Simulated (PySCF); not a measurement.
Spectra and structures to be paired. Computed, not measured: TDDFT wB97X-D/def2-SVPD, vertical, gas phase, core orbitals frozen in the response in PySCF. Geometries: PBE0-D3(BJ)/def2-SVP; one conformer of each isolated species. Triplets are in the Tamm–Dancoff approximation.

A. `C1CCC[SiH]1O[SiH3]`
B. `BC1CCC1`
C. `[SiH3]O[C@H]1BCCC1`

Lowest singlet levels (six at most, fewer where fewer were computed) with oscillator strengths:

1. 7.21 eV (f 0.000); 7.52 eV (f 0.000); 7.80 eV (f 0.007); 8.08 eV (f 0.010); 8.12 eV (f 0.020); 8.21 eV (f 0.027); T1 6.96 eV
2. 5.43 eV (f 0.000); 6.38 eV (f 0.007); 6.46 eV (f 0.015); 7.33 eV (f 0.000); 7.51 eV (f 0.025); 7.83 eV (f 0.020); T1 4.99 eV
3. 5.56 eV (f 0.002); 5.75 eV (f 0.001); 7.09 eV (f 0.040); 7.15 eV (f 0.004); 8.22 eV (f 0.008); 8.51 eV (f 0.074)

Question: Match each spectrum to its molecule.

Answer: 1 = A, 2 = C, 3 = B.
- A: S1 at 7.21 eV, HOMO→LUMO (73%); Löwdin shares by element: HOMO carbon 41% or more, silicon 16% or more, oxygen 15% (atoms not listed hold the other 28%); LUMO silicon 47%, oxygen 10%, hydrogen 10% or more (atoms not listed hold the other 34%); HOMO -9.61 and LUMO 1.84 eV.
- B: S1 at 5.56 eV, HOMO→LUMO (92%); Löwdin shares by element: HOMO carbon 48% or more, boron 20% (atoms not listed hold the other 32%); LUMO boron 52%, hydrogen 21% or more, carbon 13% or more; HOMO -10.05 and LUMO 0.67 eV.
- C: S1 at 5.43 eV, HOMO→LUMO (87%); Löwdin shares by element: HOMO oxygen 31%, carbon 27% or more, boron 16% (atoms not listed hold the other 27%); LUMO boron 43%, carbon 24% or more, hydrogen 9% or more (atoms not listed hold the other 24%); HOMO -9.62 and LUMO 0.97 eV.
B and C have S1 within 0.13 eV of each other; their strongest listed levels stand at 8.51 eV (f 0.074) and 7.51 eV (f 0.025).


Time and hardware: 3 timed runs behind this (TDDFT wB97X-D/def2-SVPD; inputs of 14 to 19 atoms) took 19 s to 5 min of wall time each, on one thread of various Arm Neoverse processors. The hosts were shared with other jobs.
